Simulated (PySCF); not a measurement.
How methods differ on the ionisation energy of At

At [Xe] 4f14 5d10 6s2 6p5 (2P) → At⁺ [Xe] 4f14 5d10 6s2 6p4 (3P), as a difference of total energies. Computed with PySCF 2.14 in x2c-TZVPPall with one added diffuse shell each of s, p, d, f type (12s8p7d4f, 99 functions), with scalar relativity by spin-free X2C-1e. Correlated levels: valence: [Xe] 4f14 5d10 frozen; valence and next inner shell: [Kr] 4d10 4f14 frozen. The calculations carry no spin-orbit coupling.

```
                                method  ionisation energy (eV)
                                   UHF                   9.001
                                   LDA                  10.293
                                   PBE                   9.974
                                  PBE0                   9.986
                                r2SCAN                   9.953
                                 TPSSh                   9.976
                               wB97M-V                   9.943
                               LC-wPBE                   9.988
                         MP2 (valence)                   9.695
                     SCS-MP2 (valence)                   9.698
    MP2 (valence and next inner shell)                   9.839
SCS-MP2 (valence and next inner shell)                   9.784
```

Problem. How much does correlation contribute at MP2 (valence and next inner shell)?

Solution. 9.839 − (9.001) = 0.838 eV, measured against UHF.

Spin-orbit coupling is strong in these open shells (close to jj coupling). The scalar numbers leave it out and a first-order estimate fails, so it can dominate the gap to the real levels.

Errors of the correlated levels include the incompleteness of this basis and the frozen core.

For comparison: 9.318 eV (measured; NIST Atomic Spectra Database, ionization energies).
